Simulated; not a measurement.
PBE against PBE0 for WCl4. Each level is taken at its own relaxed geometries (where no basis is named, def2-TZVP with def2 ECPs; DFT functionals carry a dispersion term only where D3 is named).

The structure compared is the lowest at PBE0 among those that both levels reach and that pass the checks made (modes over 15 cm⁻¹, clear bonding, no singlet with degenerate open orbitals and, where defined, T1 under 0.022 for singlets or 0.03 for open shells and <S²> within 0.1 of the pure value). Its geometry at PBE0:

```xyz
5

W      0.0000     0.0001     0.0000
Cl     1.8466    -0.0397    -1.2793
Cl    -0.0005     1.8627     1.2567
Cl    -1.8225    -0.0174    -1.3141
Cl    -0.0237    -1.8056     1.3369
```
Charge 0, spin multiplicity 3.

```
quantity                                                PBE  r2SCAN  B3LYP (VWN5)   PBE0  PBE − PBE0
----------------------------------------------------  -----  ------  ------------  -----  ----------
mean Cl–W bond of the triplet (Å)                     2.258   2.252         2.269  2.247      +0.012
highest mode of the triplet (cm⁻¹)                      399     410           397    413         -14
harmonic zero-point energy of the triplet (kcal/mol)   2.84    2.94          2.87   2.95       -0.11
```

Open shells are unrestricted. Only some starts were tried; other isomers or loose complexes may lie lower. Multiplicity 1 is left out (<S²> = 1.003 at PBE0). Modes are matched by rank, not by symmetry. The multiplicity alone is fixed; the levels may sit in different spatial states. 

PBE0 is itself an approximate functional, so these are differences between two approximations. Differences are taken before rounding.
Like structures have the same bonds, angles within 12° and torsions within 30°; open shells and d-metal species must also agree within 0.045 Å and 12 % in the top mode, and such a diatomic may not be both longer by over 0.015 Å and stiffer by over 3 % at one level, to screen out the grossest mismatches of electronic state.
Spin–orbit coupling is left out, which matters for heavy atoms.
Bonds are judged by distance (1.2 times the sum of covalent radii, 1.32 for bridging hydrogen, 1.5 where pieces are held stiffly; atoms across a flat four-ring of two O, N, S or halogen bridges, and doubly bridged s-block atoms, are not joined).
